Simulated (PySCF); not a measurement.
# NMR parameters of ZnMe(CF3)

ZnMe(CF3), C2H3F3Zn, point group C3.

Cartesian coordinates in Å; atom numbers follow the order of the lines, from 1:
```xyz
9

Zn    0.0093   -0.0179    0.0727
C     0.0030   -0.0356    2.0069
H    -0.8403    0.5522    2.4032
H     0.9335    0.3956    2.4086
H    -0.0898   -1.0624    2.3947
C     0.0255    0.0149   -1.9358
F    -1.0547   -0.5779   -2.4839
F     1.0979   -0.6100   -2.4651
F     0.0484    1.2716   -2.4270
```

GIAO calculations in PySCF 2.14 on the PBE0-D3(BJ)/def2-SVP structure: isolated species, non-relativistic, equivalent atoms averaged; basis pcSseg-1 (pcSseg-2 on Zn).

Question: Give the isotropic shieldings (ppm) with B3LYP, PBE, PBE0.

Answer: 
```json
{"atoms": "Zn1", "environment": "Zn bonded to 2 C", "B3LYP": "1592", "PBE": "1541", "PBE0": "1618"}
{"atoms": "F7/F8/F9", "environment": "fluorine bonded to C", "B3LYP": "231.3", "PBE": "213.4", "PBE0": "237.0"}
{"atoms": "C6", "environment": "carbon bonded to 3 F, Zn", "B3LYP": "38.4", "PBE": "37.4", "PBE0": "46.4"}
{"atoms": "C2", "environment": "carbon bonded to Zn, 3 H", "B3LYP": "192.6", "PBE": "192.0", "PBE0": "198.5"}
{"atoms": "H3/H4/H5", "environment": "hydrogen on a carbon bonded to Zn", "B3LYP": "31.45", "PBE": "31.25", "PBE0": "31.39"}
{"atoms": "HOMO–LUMO gap (eV)", "environment": "–", "B3LYP": "7.36", "PBE": "5.77", "PBE0": "7.93"}
```

Question: And the chemical shifts, against references computed in the same way?

Answer: 
| atoms | nucleus, reference | B3LYP | PBE | PBE0 |
| --- | --- | --- | --- | --- |
| F7/F8/F9 | 19F, CFCl3 | -59.3 | -68.6 | -59.7 |
| C6 | 13C, TMS | 140.8 | 142.6 | 138.0 |
| C2 | 13C, TMS | -13.4 | -12.0 | -14.1 |
| H3/H4/H5 | 1H, TMS | -0.07 | -0.05 | -0.12 |

Question: Which part of the shielding of Zn1 depends on the functional?

Answer: Diamagnetic: B3LYP 2524, PBE 2524, PBE0 2524 ppm; paramagnetic: B3LYP -933, PBE -983, PBE0 -906 ppm. The diamagnetic part, set mainly by inner electrons, hardly moves; the paramagnetic part goes with low-lying magnetically allowed excitations and carries the spread.

Question: What couplings does PBE/pcJ-1 (pcSseg-1 on Zn) give?

Answer: 1J(C6,F7) = -449.2, 1J(C2,H3) = 123.3, 2J(C2,C6) = 33.9, 2J(H3,H4) = -12.2, 2J(F7,F8) = 7.2, 3J(C2,F7) = 7.5 Hz (averaged over equivalent pairs; isotopes 13C, 19F, 1H).

Unscaled 19F shifts against computed CFCl3 carry errors that often reach 10 to 50 ppm.

Wall time of the runs with 9 atoms in the input: B3LYP/pcSseg-1 Zn:pcSseg-2 NMR shielding, 16 s; PBE/pcSseg-1 Zn:pcSseg-2 NMR shielding, 22 s; PBE0/pcSseg-1 Zn:pcSseg-2 NMR shielding, 25 s; PBE/pcJ-1 Zn:pcSseg-1 indirect spin-spin coupling, 29 s. They ran on one thread of Intel Xeon at 2.6 GHz. Each time covers all that its run computed. The hosts were shared, so the times are rough.
